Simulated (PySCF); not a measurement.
## Computed structure and properties of Ce(CH3)3

System: Ce(CH3)3 (singlet in the valence; each metal's 4f electrons, 1 of them, lie in its core potential, out of spins and levels); start: displaced along the imaginary mode (C3). Method: PySCF 2.14.0, RKS PBE0, Ce lcecp-1-SVP with ECP47, C def2-SVP, H def2-SVP; non-relativistic Hamiltonian with scalar-relativistic core potentials where named; density fitting; no spin-orbit coupling.

Input of the relaxation:

```python
mol = gto.M(atom='''
Ce    -0.00000    -0.00000    -0.03456
C      2.49640    -0.02244     0.11030
H      2.89867     0.37724    -0.86109
H      2.93014     0.64790     0.89698
H      2.96858    -1.02484     0.25000
C     -1.22876     2.17317     0.11030
H     -1.77604     2.32170    -0.86109
H     -2.02617     2.21363     0.89698
H     -0.59675     3.08329     0.25000
C     -1.26764    -2.15073     0.11030
H     -1.12263    -2.69894    -0.86109
H     -0.90397    -2.86153     0.89698
H     -2.37183    -2.05845     0.25000''',
    basis={'Ce': 'lcecp-1-SVP', 'C': 'def2-SVP', 'H': 'def2-SVP'},
    ecp={'Ce': 'lcecp-1-SVP'},
    charge=0, spin=0)
mf = dft.RKS(mol, xc='PBE0')
mf.grids.atom_grid = (50, 194)  # f atoms: unpruned, at least (60, 302)
mf = mf.density_fit()  # fitting sets: Ce AutoAux, C def2-universal-JKFIT, H def2-universal-JKFIT
mf.conv_tol = 1e-08; mf.max_cycle = 55
mf.kernel(dm0)  # dm0: converged density of the start geometry
# quasi-Newton relaxation in Cartesian coordinates to a largest gradient under 0.00045 Eh/bohr, steps kept in the point group
```

Run from Python with OMP_NUM_THREADS=2; the lines above give its settings. Where DIIS fails, smearing, a level shift and second-order steps follow.
It took 110 s on 2 threads of Arm Neoverse V1, on a shared host, from the converged density of the start.

Course of the relaxation:

```csv
step,energy above end (eV),largest force component within the symmetry (eV/Å)
0,0.1868,0.330
1,0.1586,0.166
2,0.1389,0.184
3,0.1167,0.145
4,0.0881,0.281
5,0.0756,0.102
6,0.0590,0.076
7,0.0332,0.045
12,0.0008,0.066
13,0.0004,0.037
14,0.0003,0.039
15,0.0002,0.053
16,0.0001,0.013
17,0.0000,0.009
```
(The steps between are left out.)

Relaxed geometry (C3):

```xyz
13

Ce    0.0000    0.0000   -0.8876
C     2.2892    0.0006    0.0407
H     3.0802    0.2552   -0.6936
H     2.3750    0.7452    0.8568
H     2.5671   -0.9789    0.4766
C    -1.1451    1.9822    0.0407
H    -1.7611    2.5399   -0.6936
H    -1.8329    1.6842    0.8568
H    -0.4358    2.7127    0.4766
C    -1.1440   -1.9828    0.0407
H    -1.3191   -2.7951   -0.6936
H    -0.5421   -2.4294    0.8568
H    -2.1313   -1.7337    0.4766
```

| contact | Å |
| --- | --- |
| Ce1–C2 (CH3) | 2.470 |
| Ce1–C6 (CH3) | 2.470 |
| Ce1–C10 (CH3) | 2.470 |

On the finer grid (75, 302):

* HOMO: -6.08 eV
* LUMO: -1.57 eV
* Dipole about the centre of mass: 4.69 D
* Set of Mulliken populations of Ce1 outside the core potential: s 2.33, p 6.12, d 1.37, f 0.04
* D3(BJ) dispersion energy (not in the energies): -0.206 eV

```tsv
atom	Mulliken (e)	Löwdin (e)	spin (e)
Ce1	1.15	0.82	0.00
C2	-0.58	-0.41	0.00
H3	0.05	0.04	0.00
H4	0.07	0.05	0.00
H5	0.07	0.05	0.00
C6	-0.58	-0.41	0.00
H7	0.05	0.04	0.00
H8	0.07	0.05	0.00
H9	0.07	0.05	0.00
C10	-0.58	-0.41	0.00
H11	0.05	0.04	0.00
H12	0.07	0.05	0.00
H13	0.07	0.05	0.00
```

The 4f levels lie in the core potential and are missing. Their spin isn't counted.

On the grid (50, 194), as all that follows. Harmonic modes: a minimum; lowest 60 cm⁻¹ (negative: unstable), highest 3096 cm⁻¹, zero-point energy 2.680 eV.

Taking off one CH3 (charge -1, singlet; the rest: singlet) in vacuum, both parts rigid, costs 9.04 eV; the small basis without counterpoise inflates it. Most of it is the attraction of opposite charges; other ways to part are cheaper, and one spin state was tried for the rest.

Rigid scan of CH3 along the line from its metal:

```csv
distance to C2 (Å),energy (eV)
2.17,0.519
2.27,0.203
2.37,0.045
2.47,0.000
2.57,0.036
2.67,0.130
2.87,0.422
3.17,0.972
3.57,1.706
4.07,2.482
```

One start shape was tried, so this needn't be the lowest isomer.

An lcecp potential fixes the number of 4f electrons, so in runs with it no electron can move into or out of that shell.
